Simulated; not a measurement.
Reactions of CH5AlO3 (`C[O][Al]([OH])[OH]`).

Gas-phase electronic energies from the program, PBE0-D4/def2-TZVP geometries. CCSD(T)/CBS adds triple-zeta CCSD(T) − MP2 to the extrapolated MP2 energy (def2 sets, frozen cores). This one scheme is used for every species. Double bonds are as drawn, so ΔE can hold a change between cis and trans. DFT in def2-TZVPP. Elements past krypton have def2 core potentials. For As, W outer-core shells are correlated without core-valence functions, which leaves a few kJ/mol of doubt a bond. Scalar relativity is left out up to krypton. Each species was taken in one conformer, which may not be the lowest.

```
                                                                                               reaction  ωB97X-V (kJ/mol)  ωB97M-V (kJ/mol)  PBE0-D4 (kJ/mol)  r2SCAN-D4 (kJ/mol)  CCSD(T)/CBS(def2) (kJ/mol)
                                     `C[O][Al]([OH])[OH]` + silanol → `[OH][Al]([OH])[O][SiH3]` + CH₃OH               -27               -26               -27                 -26                         -28
                        `C[O][Al]([OH])[OH]` + `[SiH3]N[AsH2]` → `C[AsH]N[SiH3]` + `[OH][Al]([OH])[OH]`               -77               -82               -82                 -83                         -88
                            `C[O][Al]([OH])[OH]` + `C/C=C(/C)F` → `[CH3][Al]([OH])[OH]` + `C/C=C(\F)OC`               138               137               133                 137                         147
`C[O][Al]([OH])[OH]` + `C[N]=[W]([OH])(=[N]C)[O]C` → `C[N]=[W](=[N]C)([O]C)[O]C` + `[OH][Al]([OH])[OH]`                -9               -10               -11                 -11                         -12
                                             `C[O][Al]([OH])[OH]` + NH₃ → `[NH2][Al]([OH])[OH]` + CH₃OH                45                45                43                  46                          45
                                                    `C[O][Al]([OH])[OH]` + H₂ → `[OH][AlH][OH]` + CH₃OH               107               108               103                 115                         111
```

Largest T1 diagnostic: 0.018, for `C[N]=[W]([OH])(=[N]C)[O]C`.

Wall-clock times of runs on species here (2 to 21 atoms): PBE0-D4/def2-TZVPP single point (16 runs), 0.05 to 13 s each on 2 to 4 threads, plus one NVIDIA H100 GPU for 2 of the runs; B97M-V/def2-TZVPP single point (14 runs), 0.15 to 13 s each on 2 to 4 threads, plus one NVIDIA H100 GPU for 2 of the runs; PBE0-D4/def2-TZVP relaxation (16 runs), 0.15 s to 2.4 min each on 2 to 4 threads, plus one NVIDIA H100 GPU for 3 of the runs; PBE0-D4/def2-TZVP vibrational analysis (12 runs), 0.15 s to 3.5 min each on 2 to 4 threads. They ran on various AMD EPYC, Arm Neoverse and Intel Xeon processors (where recorded). Some hosts and some GPUs were shared with other jobs. The program was a development build.
